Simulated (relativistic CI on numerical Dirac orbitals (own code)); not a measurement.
## F⁴⁺ to Ts⁴⁺: a trend down a group

These numbers are calculated, not measured: Dirac-Coulomb-Breit CI, separate exchange-only KLI orbitals for each configuration, a model potential for QED, unscaled Slater integrals (own radial code, finite nucleus).

Each species is treated in one configuration, given outside its closed core. Radial values are for the open shell of highest l, unscaled and averaged over j; ζ includes the Breit term. Labels give the leading LS character, summed over repeated terms.

```tsv
Ion	Configuration	Its lowest level	LS weight (%)	⟨r⟩ (bohr)	⟨r²⟩ (bohr²)	ζ (cm⁻¹)	Next level	E (cm⁻¹)
F⁴⁺	2p	2P°_1/2	100	0.7721	0.7297	505.7	2P°_3/2	761
Cl⁴⁺	3p	2P°_1/2	100	1.457	2.449	1005	2P°_3/2	1511
Br⁴⁺	4p	2P°_1/2	100	1.71	3.314	4048	2P°_3/2	6085.6
I⁴⁺	5p	2P°_1/2	100	2.059	4.746	8156	2P°_3/2	12254
At⁴⁺	6p	2P°_1/2	100	2.189	5.35	24460	2P°_3/2	36711
Ts⁴⁺	7p	?	?	?	?	?	?	?
```

Problem. Fill in the row of Ts⁴⁺.

Solution. Its lowest level 2P°_1/2; LS weight (%) 100; ⟨r⟩ (bohr) 2.329; ⟨r²⟩ (bohr²) 6.078; ζ (cm⁻¹) 65330; Next level 2P°_3/2; E (cm⁻¹) 97913.

Run times: 6 timed runs behind this took 0.06 to 0.24 s of wall time each (median 0.097 s), on one thread (processor not recorded).
